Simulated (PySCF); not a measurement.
Structure with atom numbers: `[CH3:1][CH2:2][O:3][AlH:4][CH:5]1[CH2:6][CH2:7][CH2:8]1`. Hydrogens are named by the atom that carries them. Ha(C6), Ha(C7), Ha(C8) are cis to Al4 on the ring; Hb(C6), Hb(C7), Hb(C8) are trans to Al4 on the ring.

Geometry: PBE0-D3(BJ)/def2-SVP; GIAO shifts from PySCF 2.14.0 with density-fitted response routines, gas phase, non-relativistic, averaged over equivalent atoms.

At PBE0/pcSseg-1 (208 basis functions, 38 s wall time on 1 thread of an Arm Neoverse V1, shared host):
```csv
atoms,δ (ppm)
C2,63.0
C7,27.4
C6/C8,26.2
C1,23.7
C5,18.7
O3,110.3
Al4,116.0
H(Al4),4.93
H(C2),4.12
Hb(C6)/Hb(C8),2.28
Ha(C6)/Ha(C8),1.92
Hb(C7),1.87
Ha(C7),1.68
H(C1),1.34
H(C5),0.98
```

Scale: TMS for 13C (σ = 184.41 ppm) and 1H (σ = 31.27 ppm); 17O (σ = 334.56 ppm) against H2O; 27Al (σ = 489.28 ppm) against AlH4- (reference shieldings calculated alike).

Q: Estimate the result of repeating the calculation with wB97X-D/pcSseg-1.

A: 
| atoms | δ at wB97X-D/pcSseg-1 | change |
| --- | --- | --- |
| C2 | 62.1 | -0.9 |
| C7 | 26.4 | -1.0 |
| C6/C8 | 25.0 | -1.2 |
| C1 | 23.7 | +0.0 |
| C5 | 16.5 | -2.2 |
| O3 | 97.3 | -13.0 |
| Al4 | 114.3 | -1.7 |
| H(Al4) | 4.79 | -0.14 |
| H(C2) | 4.03 | -0.09 |
| Hb(C6)/Hb(C8) | 2.18 | -0.10 |
| Ha(C6)/Ha(C8) | 1.84 | -0.08 |
| Hb(C7) | 1.82 | -0.05 |
| Ha(C7) | 1.61 | -0.07 |
| H(C1) | 1.33 | -0.01 |
| H(C5) | 0.87 | -0.11 |

Shifts are taken against calculated references (same method and geometry level): 13C (σ = 184.54 ppm), 1H (σ = 31.38 ppm) vs TMS; 17O (σ = 333.19 ppm) vs H2O; AlH4- for 27Al (σ = 492.23 ppm).

The largest change is at O3 (oxygen bonded to C, Al). Cost: 208 basis functions, 44 s wall time on 1 thread of an Arm Neoverse V1, shared host. The order of the carbon signals is the same at both levels.

Experimental scales use liquid or dissolved standards, which lie at an offset from isolated H2O (liquid H2O: subtract about 36 ppm).
